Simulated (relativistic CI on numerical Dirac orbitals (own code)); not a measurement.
# Level scheme of Es⁹⁸⁺

Computed by Dirac equation for one electron, model QED (radiative potential, 1s self-energy scaled to tabulated hydrogen-like ionisation energies) (own radial code, finite nucleus).

CI space: 1s, 2s, 2p, 3s, 3p, 3d, 4s, 4p, 4d, 4f, 5s, 5p, 5d, 5f, 5g, 6s, 6p, 6d. Levels of other configurations are missing.

The lowest level is 1s 2S_1/2, with 100 % of that term; Hund's rules for 1s give 2S with J = 1/2, in agreement.

```tsv
No.	Configuration	Term	J	E (10³ cm⁻¹)	%	Landé g
1	1s	2S	1/2	0	100	1.594
2	2p	2P°	1/2	934698	100	0.559
3	2s	2S	1/2	935681	100	1.895
4	2p	2P°	3/2	987556	100	1.262
5	3p	2P°	1/2	1124870	100	0.620
6	3s	2S	1/2	1125160	100	1.957
7	3d	2D	3/2	1140608	100	0.767
8	3p	2P°	3/2	1140644	100	1.302
9	3d	2D	5/2	1144426	100	1.170
10	4p	2P°	1/2	1189004	100	0.641
11	4s	2S	1/2	1189122	100	1.977
12	4d	2D	3/2	1195540	100	0.781
13	4p	2P°	3/2	1195554	100	1.316
14	4f	2F°	5/2	1197164	100	0.840
15	4d	2D	5/2	1197169	100	1.183
16	4f	2F°	7/2	1197928	100	1.126
17	5p	2P°	1/2	1217706	100	0.650
18	5s	2S	1/2	1217765	100	1.987
19	5d	2D	3/2	1221002	100	0.788
20	5p	2P°	3/2	1221009	100	1.323
21	5f	2F°	5/2	1221834	100	0.846
22	5d	2D	5/2	1221837	100	1.190
23	5g	2G	7/2	1222227	100	0.878
24	5f	2F°	7/2	1222228	100	1.132
25	5g	2G	9/2	1222458	100	1.101
26	6p	2P°	1/2	1232907	100	0.655
27	6s	2S	1/2	1232940	100	1.992
28	6d	2D	3/2	1234790	100	0.792
29	6p	2P°	3/2	1234794	100	1.326
30	6d	2D	5/2	1235272	100	1.193
```

Energies count from the lowest computed level; ° marks odd parity.

Cost: a run of the calculation behind this took 1.5 s of wall time on one thread (processor not recorded).
